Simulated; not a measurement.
Ionisation ladder of hafnium, from Hf LXVII to Hf LXXII. Each ion is in the ground configuration listed by NIST, and IE = E(next ion) - E(this ion), with E = 0 for the bare nucleus. All-electron calculation, non-relativistic Kohn-Sham, PBE, spin-polarised, spherical densities, point nucleus; open shells are filled with parallel spins first (spin-orbit coupling, left out, can overturn this in heavy ions); relativity is left out, which matters for an element this heavy. Program: a radial shooting solver on a logarithmic mesh with Libxc functionals.

| species | configuration | E (hartree) | IE, Delta-SCF (eV) | -e(HOMO) (eV) | HOMO | <r> HOMO (bohr) | IE, NIST (eV) | kind | error (eV) |
|---|---|---|---|---|---|---|---|---|---|
| Hf LXVII | [He] 2s2 2p2 | -7543.6379 | 15853.0 | 15698.6 | 2p up | 0.0721 | 17280 | theory | -1427.0 |
| Hf LXVIII | [He] 2s2 2p1 | -6961.0509 | 16157.1 | 16006.4 | 2p up | 0.0718 | 17680 | theory | -1522.9 |
| Hf LXIX | [He] 2s2 | -6367.2898 | 16578.3 | 16466.8 | 2s | 0.0851 | 18180 | theory | -1601.7 |
| Hf LXX | [He] 2s1 | -5758.0489 | 16866.2 | 16754.2 | 2s up | 0.0848 | 18502.3 | theory | -1636.2 |
| Hf LXXI | [He] | -5138.2290 | 69299 | 68855 | 1s | 0.0210 | 74565.9 | theory | -5266.8 |
| Hf LXXII | 1s1 | -2591.5345 | 70519 | 70072 | 1s up | 0.0208 | 76077.7 | theory | -5558.5 |

Reference values: NIST Atomic Spectra Database (exp. = measured, semi-emp. = semi-empirical, theory = theoretical value adopted there). The ionisation energy per charge of the ion left behind rises most, in proportion, at Hf LXXI ([He]), from 240.95 to 976.04 eV. Relativity is left out here, which matters for elements this heavy. Open shells are spherical and high-spin; term and fine-structure splittings are not resolved.

Time and hardware: 6 timed runs behind this needed 0.03 to 0.06 s of wall time each (median 0.04 s), on one thread (processor not recorded).
